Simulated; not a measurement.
Question: Ac+, 88 electrons, occupied as [Xe] 4f14 5d10 6s1.5 6p6 7s2 6d0.5 (fractional occupations, a model configuration). Method: Dirac Kohn-Sham, BLYP, spin-unpolarised, spherical densities, point nucleus; open shells are shared between the two j in proportion to 2j + 1; computed with a radial shooting solver on a logarithmic mesh with Libxc functionals. Some entries of the table are withheld. Estimate them.

orbital,occ.,eigenvalue (Ry),<r> (bohr)
1s1/2,2,-7857.709,0.01431
2s1/2,2,-1449.554,0.05940
2p1/2,2,-1395.993,0.04832
2p3/2,4,-1156.956,0.05814
3s1/2,2,-361.8704,0.1546
3p1/2,2,-337.6189,0.1455
3p3/2,4,-283.0357,0.1632
3d3/2,4,-244.2791,0.1410
3d5/2,6,-233.0245,0.1463
4s1/2,2,-90.37972,0.3374
4p1/2,2,-79.58331,0.3365
4p3/2,4,-65.59901,0.3724
4d3/2,4,-48.29985,0.3710
4d5/2,6,-45.70923,0.3820
4f5/2,6,-23.03795,(1)
4f7/2,8,-22.38552,(2)
5s1/2,2,-19.89807,(3)
5p1/2,2,(4),0.7476
5p3/2,4,(5),0.8277
5d3/2,4,-6.78848,0.9437
5d5/2,6,-6.33311,0.9730
6s1/2,1.5,-3.58478,1.588
6p1/2,2,(6),1.782
6p3/2,4,(7),2.005
7s1/2,2,-0.69499,3.869
6d3/2,0.2,-0.65713,2.958
6d5/2,0.3,-0.61773,3.077

Answer: 
(1) 4f5/2 <r> (bohr): 0.3761
(2) 4f7/2 <r> (bohr): 0.3817
(3) 5s1/2 <r> (bohr): 0.7144
(4) 5p1/2 eigenvalue (Ry): -15.83745
(5) 5p3/2 eigenvalue (Ry): -12.69436
(6) 6p1/2 eigenvalue (Ry): -2.44070
(7) 6p3/2 eigenvalue (Ry): -1.92275

Run time: the run behind this took 0.28 s of wall time on one thread (processor not recorded).
